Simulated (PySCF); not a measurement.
# Structure from 2D NMR

Compound of formula C4H9NSi. Correlations simulated from computed shifts and the bond graph:

HSQC (one-bond C–H):
```csv
δH,δC
8.76,170.1
8.67,170.1
0.70,3.6
0.19,3.6
0.08,-4.3
```

COSY cross peaks (H two or three bonds apart, from the bond graph; peaks can be absent where the dihedral angle is near 90°):
```csv
δH,δH
8.76,8.67
4.83,0.08
0.70,0.19
0.70,0.08
0.19,0.08
```

HMBC (two and three bonds, from the bond graph):
```csv
δH,δC
4.83,"170.1, 3.6, -4.3"
0.70,"3.6, -4.3"
0.19,"3.6, -4.3"
0.08,3.6
```

[PySCF 2.14: GFN2-xTB geometry; shieldings: GIAO PBE0/pcSseg-1; no solvent model; one averaged value for each set of equivalent atoms; one conformer; non-relativistic]

Scale: TMS for 1H (σref 31.72), 13C (σref 186.93) (reference shieldings calculated alike).

Exchangeable hydrogens are left out of these lists.

Question: Which molecule is this?

Answer: SMILES C=N[SiH2]C1CC1.

Atoms are numbered as in `[CH2:1]=[N:2][SiH2:3][CH:4]1[CH2:5][CH2:6]1` (H(Xn): hydrogen on atom n). Ha(C1) is cis to Si3; Ha(C5), Ha(C6) are cis to Si3 on the ring; Hb(C1) is trans to Si3; Hb(C5), Hb(C6) are trans to Si3 on the ring.

δC 170.1 is C1, a C=N carbon (δH 8.67, 8.76). δC 3.6 is C5/C6, a three-membered-ring carbon (δH 0.70, 0.19). δC -4.3 is C4, a three-membered-ring carbon (δH 0.08). COSY links 8.76–8.67, 4.83–0.08, 0.70–0.19, 0.70–0.08, 0.19–0.08.

The data come from this structure; uniqueness wasn't tested.

Shifts are as computed. Against solution values, carbons near 30 ppm lie about +3 ppm off and those near 130 ppm about +5 ppm. Of 1211 compounds with measured shifts, 218 miss one by over three times the rms of a fit or turn the order of signals round; such compounds aren't used in these exercises.

The PBE0/pcSseg-1 NMR shielding run behind this (15 atoms in its input) took 15 s on one thread (processor not recorded).
